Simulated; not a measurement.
`CS[SiH2][SiH2]N` and `CN[SiH2][SiH2]N` differ in one atom or group.

PBE0-D4/def2-TZVP geometries, multiplicity 1. Each molecule was computed in one conformer, which needn't be the lowest.

```tsv
property	`CS[SiH2][SiH2]N`
HOMO energy (B3LYP/def2-TZVPP) / eV	-6.57
size of the dipole moment (B3LYP/def2-TZVPP) / D	1.75
LUMO energy (PBE/def2-TZVPP) / eV	-1.26
size of the dipole moment (PBE/def2-TZVPP) / D	1.76
LUMO energy (ωB97M-V/def2-TZVPP) / eV	1.26
HOMO–LUMO gap (ωB97M-V/def2-TZVPP) / eV	10.16
```

**Question.** What does the change do to each property? (Estimate.)

**Answer.** The program gave:
```
                                        property  `CN[SiH2][SiH2]N`  shift
             HOMO energy (B3LYP/def2-TZVPP) / eV              -6.30   0.27
size of the dipole moment (B3LYP/def2-TZVPP) / D               1.39  -0.36
               LUMO energy (PBE/def2-TZVPP) / eV              -0.87   0.39
  size of the dipole moment (PBE/def2-TZVPP) / D               1.44  -0.32
           LUMO energy (ωB97M-V/def2-TZVPP) / eV               1.59   0.33
         HOMO–LUMO gap (ωB97M-V/def2-TZVPP) / eV              10.35   0.19
```

With PBE0 the HOMO rises by 0.29 eV and the LUMO rises by 0.40 eV, so the gap widens by about 0.11 eV. PBE moves the HOMO by 0.44 eV and ωB97M-V by 0.14 eV. Dipoles are sizes alone; their direction can turn.

B3LYP here is the variant with VWN-RPA as its local correlation; programs differ in this.

Positive LUMOs are unbound, so they and the gaps depend on the basis.

Wall times of runs on species here (14 to 15 atoms): PBE0-D4/def2-TZVPP single point (2 runs), 2 to 12 s each; wB97M-V/def2-TZVPP single point (2 runs), 7.5 to 23 s each; PBE0-D4/def2-TZVP relaxation (2 runs), 48 to 92 s each. They ran on one NVIDIA H100 GPU, with 2 threads of AMD EPYC 7R13. The hosts and some GPUs were shared, and the program was a development build.
